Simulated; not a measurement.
Nudged elastic band run: ClH₅O₄Si

input.yaml

```yaml
crystal:
  periodic: [false, false, false]
  atoms:
    - { symbol: Si, position_ang: [-0.279262, -0.28547, 0.0719] }
    - { symbol: Cl, position_ang: [-0.534716, -0.142332, 2.139856] }
    - { symbol: O, position_ang: [1.373314, -0.420763, -0.133039] }
    - { symbol: H, position_ang: [1.674223, -0.177611, -1.030969] }
    - { symbol: O, position_ang: [-0.814192, 1.019408, -0.790024] }
    - { symbol: H, position_ang: [-1.765224, 1.026106, -1.003467] }
    - { symbol: O, position_ang: [-1.145504, -1.606499, -0.453859] }
    - { symbol: H, position_ang: [-1.127769, -2.38998, 0.12608] }
    - { symbol: O, position_ang: [1.818444, 2.124276, 1.24105] }
    - { symbol: H, position_ang: [2.043288, 1.216983, 0.945095] }
    - { symbol: H, position_ang: [1.267296, 1.935082, 2.025777] }
basis:
  gaussian: { orbitals: def2-SVP }
hamiltonian:
  xc: blyp
  dispersion: d4
neb:
  order_check: false
  images: 5
  f_tol: 0.05
  max_iterations: 60
  final_atoms:
    - { symbol: Si, position_ang: [0.26772333, 0.30537597, -0.32490908] }
    - { symbol: Cl, position_ang: [-0.62501366, -0.07643882, 3.22833612] }
    - { symbol: O, position_ang: [1.43292121, -0.00431244, -1.47439718] }
    - { symbol: H, position_ang: [1.70821226, -0.93903132, -1.50781442] }
    - { symbol: O, position_ang: [-0.88302658, 1.36214586, -0.88030869] }
    - { symbol: H, position_ang: [-1.51549208, 0.98389264, -1.51797251] }
    - { symbol: O, position_ang: [-0.3237379, -1.15917772, 0.18908346] }
    - { symbol: H, position_ang: [-0.65547786, -1.15867227, 1.11495328] }
    - { symbol: O, position_ang: [0.96549674, 1.15753027, 0.96824995] }
    - { symbol: H, position_ang: [1.93799742, 1.22052485, 0.91910455] }
    - { symbol: H, position_ang: [0.20029514, 0.60736298, 2.42407453] }
  initial_path:
    images:
      - { positions_ang: [[-0.279262, -0.28547, 0.0719], [-0.534716, -0.142332, 2.139856], [1.373314, -0.420763, -0.133039], [1.674223, -0.177611, -1.030969], [-0.814192, 1.019408, -0.790024], [-1.765224, 1.026106, -1.003467], [-1.145504, -1.606499, -0.453859], [-1.127769, -2.38998, 0.12608], [1.818444, 2.124276, 1.24105], [2.043288, 1.216983, 0.945095], [1.267296, 1.935082, 2.025777]] }
      - { positions_ang: [[-0.18429651, -0.19379526, 0.04907121], [-0.35920023, -0.08058385, 2.25417104], [1.44642038, -0.27783242, -0.27125502], [1.7587641, -0.43177117, -0.90136115], [-0.81234085, 1.1238077, -0.72320308], [-1.76368002, 1.04362799, -0.939595], [-1.01571964, -1.54034919, -0.47933536], [-1.15386128, -2.21518474, 0.16723492], [1.54908755, 1.94562797, 1.02705152], [1.95885479, 1.24524195, 1.02129712], [1.08586971, 1.68041102, 1.93432379]] }
      - { positions_ang: [[-0.08933102, -0.10212052, 0.02624242], [-0.18368447, -0.0188357, 2.36848609], [1.51952675, -0.13490184, -0.40947103], [1.8433052, -0.68593134, -0.7717533], [-0.81048971, 1.22820741, -0.65638216], [-1.76213604, 1.06114998, -0.875723], [-0.88593529, -1.47419937, -0.50481173], [-1.17995356, -2.04038949, 0.20838983], [1.27973111, 1.76697994, 0.81305304], [1.87442158, 1.2735009, 1.09749925], [0.90444343, 1.42574003, 1.84287058]] }
      - { positions_ang: [[0.00563448, -0.01044578, 0.00341364], [-0.0081687, 0.04291245, 2.48280113], [1.59263313, 0.00802874, -0.54768705], [1.9278463, -0.9400915, -0.64214545], [-0.80863856, 1.33260711, -0.58956124], [-1.76059205, 1.07867197, -0.811851], [-0.75615093, -1.40804956, -0.53028809], [-1.20604584, -1.86559423, 0.24954475], [1.01037466, 1.58833191, 0.59905456], [1.78998837, 1.30175985, 1.17370137], [0.72301714, 1.17106905, 1.75141737]] }
      - { positions_ang: [[0.09299743, 0.09482813, -0.10602727], [-0.21378369, 0.00312869, 2.7313128], [1.53939582, 0.00391501, -0.85659043], [1.85463495, -0.93973811, -0.93070177], [-0.83343457, 1.34245336, -0.68647706], [-1.67889206, 1.04707886, -1.04722484], [-0.61201326, -1.32509228, -0.29049757], [-1.02252318, -1.62995358, 0.53801426], [0.99541535, 1.44473136, 0.72211969], [1.83932472, 1.27468152, 1.08883576], [0.54877648, 0.98316703, 1.97563643]] }
      - { positions_ang: [[0.18036038, 0.20010205, -0.21546817], [-0.41939868, -0.03665506, 2.97982446], [1.48615852, -0.00019871, -1.16549381], [1.78142361, -0.93938472, -1.2192581], [-0.85823058, 1.35229961, -0.78339288], [-1.59719207, 1.01548575, -1.28259867], [-0.46787558, -1.242135, -0.05070705], [-0.83900052, -1.39431292, 0.82648377], [0.98045604, 1.30113082, 0.84518482], [1.88866107, 1.24760318, 1.00397016], [0.37453581, 0.795265, 2.19985548]] }
      - { positions_ang: [[0.26772333, 0.30537597, -0.32490908], [-0.62501366, -0.07643882, 3.22833612], [1.43292121, -0.00431244, -1.47439718], [1.70821226, -0.93903132, -1.50781442], [-0.88302658, 1.36214586, -0.88030869], [-1.51549208, 0.98389264, -1.51797251], [-0.3237379, -1.15917772, 0.18908346], [-0.65547786, -1.15867227, 1.11495328], [0.96549674, 1.15753027, 0.96824995], [1.93799742, 1.22052485, 0.91910455], [0.20029514, 0.60736298, 2.42407453]] }
```

Launched with:

```bash
$ dft run input.yaml --threads 4 --pin off --max-ram 5120MiB --backend cpu --events-out ev --progress --plain --runs-dir out
```

Output, in part (warnings, iteration lines, the closing report on the highest movable image, with atoms numbered from 0):

```
NEB end point (image 0): max|allowed force component| = 2.293e-2 eV/Å (the criterion of neb.relax_end_points is 1.000e-2)
NEB end point (image 6): max|allowed force component| = 2.288e-2 eV/Å (the criterion of neb.relax_end_points is 1.000e-2)
NEB iter   1: max|band force component| = 2.720e1 eV/Å  barrier→ = 5.3003 eV  barrier← = 5.5910 eV  Δτ_max = 0.2000 Å  (209 SCF iters)
NEB iter   2: max|band force component| = 3.482e0 eV/Å  barrier→ = 1.5739 eV  barrier← = 1.8646 eV  Δτ_max = 0.2000 Å  (166 SCF iters)
NEB iter   3: max|band force component| = 2.279e0 eV/Å  barrier→ = 0.7888 eV  barrier← = 1.0795 eV  Δτ_max = 0.2000 Å  (156 SCF iters)
NEB iter   4: max|band force component| = 3.902e0 eV/Å  barrier→ = 0.6394 eV  barrier← = 0.9301 eV  Δτ_max = 0.1022 Å  (152 SCF iters)
NEB iter   5: max|band force component| = 6.156e-1 eV/Å  barrier→ = 0.5923 eV  barrier← = 0.8831 eV  Δτ_max = 0.1919 Å  (144 SCF iters)
NEB iter   6: max|band force component| = 6.415e-1 eV/Å  barrier→ = 0.5913 eV  barrier← = 0.8820 eV  Δτ_max = 0.1006 Å  (143 SCF iters)
NEB iter   7: max|band force component| = 9.432e-1 eV/Å  barrier→ = 0.6232 eV  barrier← = 0.9140 eV  Δτ_max = 0.0505 Å  (143 SCF iters)
NEB iter   8: max|band force component| = 3.429e-1 eV/Å  barrier→ = 0.6280 eV  barrier← = 0.9187 eV  CI = image 4  Δτ_max = 0.0999 Å  (144 SCF iters)
NEB iter   9: max|band force component| = 2.878e-1 eV/Å  barrier→ = 0.6519 eV  barrier← = 0.9426 eV  CI = image 4  Δτ_max = 0.0999 Å  (144 SCF iters)
NEB iter  10: max|band force component| = 2.778e-1 eV/Å  barrier→ = 0.6110 eV  barrier← = 0.9018 eV  CI = image 4  Δτ_max = 0.0999 Å  (142 SCF iters)
NEB iter  11: max|band force component| = 4.560e-1 eV/Å  barrier→ = 0.5850 eV  barrier← = 0.8757 eV  CI = image 4  Δτ_max = 0.0995 Å  (141 SCF iters)
NEB iter  12: max|band force component| = 6.674e-1 eV/Å  barrier→ = 0.5882 eV  barrier← = 0.8789 eV  CI = image 4  Δτ_max = 0.0999 Å  (144 SCF iters)
NEB iter  13: max|band force component| = 7.266e-1 eV/Å  barrier→ = 0.6240 eV  barrier← = 0.9147 eV  CI = image 4  Δτ_max = 0.0809 Å  (145 SCF iters)
NEB iter  14: max|band force component| = 2.095e-1 eV/Å  barrier→ = 0.6159 eV  barrier← = 0.9066 eV  CI = image 4  Δτ_max = 0.0363 Å  (143 SCF iters)
NEB iter  15: max|band force component| = 1.587e-1 eV/Å  barrier→ = 0.6108 eV  barrier← = 0.9015 eV  CI = image 4  Δτ_max = 0.1939 Å  (146 SCF iters)
NEB iter  16: max|band force component| = 5.886e-1 eV/Å  barrier→ = 0.6076 eV  barrier← = 0.8984 eV  CI = image 4  Δτ_max = 0.1005 Å  (147 SCF iters)
NEB iter  17: max|band force component| = 1.127e-1 eV/Å  barrier→ = 0.6045 eV  barrier← = 0.8952 eV  CI = image 4  Δτ_max = 0.1895 Å  (141 SCF iters)
NEB iter  18: max|band force component| = 2.795e-1 eV/Å  barrier→ = 0.6023 eV  barrier← = 0.8931 eV  CI = image 4  Δτ_max = 0.1022 Å  (149 SCF iters)
NEB iter  19: max|band force component| = 1.637e-1 eV/Å  barrier→ = 0.6001 eV  barrier← = 0.8909 eV  CI = image 4  Δτ_max = 0.0993 Å  (143 SCF iters)
NEB iter  20: max|band force component| = 2.263e-1 eV/Å  barrier→ = 0.5981 eV  barrier← = 0.8888 eV  CI = image 4  Δτ_max = 0.0500 Å  (144 SCF iters)
NEB iter  21: max|band force component| = 4.559e-2 eV/Å  barrier→ = 0.5958 eV  barrier← = 0.8865 eV  CI = image 4  Δτ_max = 0.0600 Å  (145 SCF iters)
NEB iter  22: max|band force component| = 8.441e-2 eV/Å  barrier→ = 0.5926 eV  barrier← = 0.8834 eV  CI = image 4  Δτ_max = 0.0996 Å  (29 SCF iters)
NEB iter  23: max|band force component| = 4.829e-1 eV/Å  barrier→ = 0.5873 eV  barrier← = 0.8780 eV  CI = image 4  Δτ_max = 0.0507 Å  (143 SCF iters)
NEB iter  24: max|band force component| = 1.330e-1 eV/Å  barrier→ = 0.5818 eV  barrier← = 0.8726 eV  CI = image 4  Δτ_max = 0.0924 Å  (146 SCF iters)
NEB iter  25: max|band force component| = 1.054e-1 eV/Å  barrier→ = 0.5664 eV  barrier← = 0.8571 eV  CI = image 4  Δτ_max = 0.0992 Å  (144 SCF iters)
NEB iter  26: max|band force component| = 2.479e-1 eV/Å  barrier→ = 0.5462 eV  barrier← = 0.8370 eV  CI = image 4  Δτ_max = 0.0500 Å  (144 SCF iters)
NEB iter  27: max|band force component| = 3.062e-1 eV/Å  barrier→ = 0.5339 eV  barrier← = 0.8246 eV  CI = image 4  Δτ_max = 0.0994 Å  (143 SCF iters)
NEB iter  28: max|band force component| = 2.246e-1 eV/Å  barrier→ = 0.5050 eV  barrier← = 0.7958 eV  CI = image 4  Δτ_max = 0.1960 Å  (145 SCF iters)
NEB iter  29: max|band force component| = 2.332e-1 eV/Å  barrier→ = 0.4687 eV  barrier← = 0.7594 eV  CI = image 4  Δτ_max = 0.1009 Å  (160 SCF iters)
NEB iter  30: max|band force component| = 5.134e-1 eV/Å  barrier→ = 0.4608 eV  barrier← = 0.7515 eV  CI = image 4  Δτ_max = 0.0501 Å  (144 SCF iters)
NEB iter  31: max|band force component| = 3.058e-1 eV/Å  barrier→ = 0.4536 eV  barrier← = 0.7443 eV  CI = image 4  Δτ_max = 0.0501 Å  (145 SCF iters)
NEB iter  32: max|band force component| = 1.816e-1 eV/Å  barrier→ = 0.4490 eV  barrier← = 0.7397 eV  CI = image 4  Δτ_max = 0.0502 Å  (144 SCF iters)
NEB iter  33: max|band force component| = 1.075e-1 eV/Å  barrier→ = 0.4457 eV  barrier← = 0.7365 eV  CI = image 4  Δτ_max = 0.0502 Å  (144 SCF iters)
NEB iter  34: max|band force component| = 9.230e-2 eV/Å  barrier→ = 0.4448 eV  barrier← = 0.7355 eV  CI = image 4  Δτ_max = 0.0499 Å  (145 SCF iters)
NEB iter  35: max|band force component| = 9.784e-2 eV/Å  barrier→ = 0.4445 eV  barrier← = 0.7352 eV  CI = image 4  Δτ_max = 0.0251 Å  (146 SCF iters)
NEB iter  36: max|band force component| = 7.077e-2 eV/Å  barrier→ = 0.4444 eV  barrier← = 0.7351 eV  CI = image 4  Δτ_max = 0.0251 Å  (145 SCF iters)
NEB iter  37: max|band force component| = 1.162e-1 eV/Å  barrier→ = 0.4444 eV  barrier← = 0.7351 eV  CI = image 4  Δτ_max = 0.0251 Å  (140 SCF iters)
NEB iter  38: max|band force component| = 1.282e-1 eV/Å  barrier→ = 0.4444 eV  barrier← = 0.7351 eV  CI = image 4  Δτ_max = 0.0501 Å  (140 SCF iters)
NEB iter  39: max|band force component| = 1.567e-1 eV/Å  barrier→ = 0.4444 eV  barrier← = 0.7351 eV  CI = image 4  Δτ_max = 0.0499 Å  (146 SCF iters)
NEB iter  40: max|band force component| = 1.535e-1 eV/Å  barrier→ = 0.4444 eV  barrier← = 0.7351 eV  CI = image 4  Δτ_max = 0.0500 Å  (138 SCF iters)
NEB iter  41: max|band force component| = 1.426e-1 eV/Å  barrier→ = 0.4444 eV  barrier← = 0.7351 eV  CI = image 4  Δτ_max = 0.0499 Å  (135 SCF iters)
NEB iter  42: max|band force component| = 1.192e-1 eV/Å  barrier→ = 0.4444 eV  barrier← = 0.7351 eV  CI = image 4  Δτ_max = 0.0500 Å  (136 SCF iters)
NEB iter  43: max|band force component| = 8.882e-2 eV/Å  barrier→ = 0.4443 eV  barrier← = 0.7351 eV  CI = image 4  Δτ_max = 0.0500 Å  (135 SCF iters)
NEB iter  44: max|band force component| = 1.206e-1 eV/Å  barrier→ = 0.4443 eV  barrier← = 0.7351 eV  CI = image 4  Δτ_max = 0.0250 Å  (136 SCF iters)
NEB iter  45: max|band force component| = 9.343e-2 eV/Å  barrier→ = 0.4443 eV  barrier← = 0.7351 eV  CI = image 4  Δτ_max = 0.0500 Å  (136 SCF iters)
NEB iter  46: max|band force component| = 7.450e-2 eV/Å  barrier→ = 0.4443 eV  barrier← = 0.7351 eV  CI = image 4  Δτ_max = 0.0503 Å  (136 SCF iters)
NEB iter  47: max|band force component| = 6.101e-2 eV/Å  barrier→ = 0.4443 eV  barrier← = 0.7351 eV  CI = image 4  Δτ_max = 0.0500 Å  (135 SCF iters)
NEB iter  48: max|band force component| = 6.990e-2 eV/Å  barrier→ = 0.4443 eV  barrier← = 0.7351 eV  CI = image 4  Δτ_max = 0.0251 Å  (135 SCF iters)
NEB iter  49: max|band force component| = 5.153e-2 eV/Å  barrier→ = 0.4443 eV  barrier← = 0.7351 eV  CI = image 4  Δτ_max = 0.0250 Å  (135 SCF iters)
NEB iter  50: max|band force component| = 5.008e-2 eV/Å  barrier→ = 0.4443 eV  barrier← = 0.7351 eV  CI = image 4  Δτ_max = 0.0250 Å  (135 SCF iters)
NEB iter  51: max|band force component| = 4.950e-2 eV/Å  barrier→ = 0.4443 eV  barrier← = 0.7351 eV  CI = image 4  Δτ_max = 0.0000 Å  (281 SCF iters)
Total energy: -28660.39423144 eV, -1053.2500612925 hartree
Atom 0 at     0.077885     0.103359    -0.021033 Å, force     0.000148     0.000027    -0.000048 eV/Å
Atom 1 at    -1.229306     0.283692     1.951770 Å, force    -0.000011    -0.000019     0.000037 eV/Å
Atom 2 at     1.532721     0.087780    -0.904073 Å, force     0.000209     0.000196     0.000065 eV/Å
Atom 3 at     1.659098    -0.776631    -1.336425 Å, force    -0.000161    -0.000088     0.000011 eV/Å
Atom 4 at    -0.928234     1.067842    -0.929127 Å, force    -0.000132    -0.000198     0.000299 eV/Å
Atom 5 at    -1.746391     1.283476    -0.441702 Å, force    -0.000055     0.000081    -0.000223 eV/Å
Atom 6 at    -0.107856    -1.568890     0.043181 Å, force     0.000044    -0.000245    -0.000235 eV/Å
Atom 7 at    -0.813476    -1.826233     0.667842 Å, force    -0.000082     0.000238     0.000110 eV/Å
Atom 8 at     1.143386     1.330752     1.102054 Å, force    -0.000158     0.000081     0.000050 eV/Å
Atom 9 at     2.089167     1.094539     0.970166 Å, force     0.000053    -0.000032     0.000120 eV/Å
Atom 10 at     0.832903     1.219514     2.035748 Å, force     0.000145    -0.000041    -0.000188 eV/Å
Dipole moment:     0.450718    -0.005135     0.361760 e Å
```

The run converged. The band force fell under the threshold earlier too, but the program's further tests of the path sent the band on. A vibrational analysis at the climbing image gives one clearly imaginary mode, 77i cm⁻¹: a first-order saddle point. The orbitals stay closed-shell, which can raise the energy where a bond breaks towards radicals; this wasn't checked here.

Final band (atoms are numbered from 1 in the order of the input):

```
image  path coordinate (Å)  energy (eV)  Si1–Cl2 (Å)  O9–H11 (Å)  Si1–O9 (Å)
    0                 0.00         0.00         2.09        0.98        3.40
    1                 0.91         0.02         2.09        0.98        3.33
    2                 1.83         0.08         2.12        0.98        2.96
    3                 2.74         0.37         2.21        0.98        2.25
    4                 3.66         0.44         2.37        0.99        1.98
    5                 6.01        -0.26         3.55        1.76        1.71
    6                 8.38        -0.29         3.68        1.73        1.70
```

Run time: 4.4 min on 4 threads of Arm Neoverse V2 (shared host), peak memory 0.17 GiB.
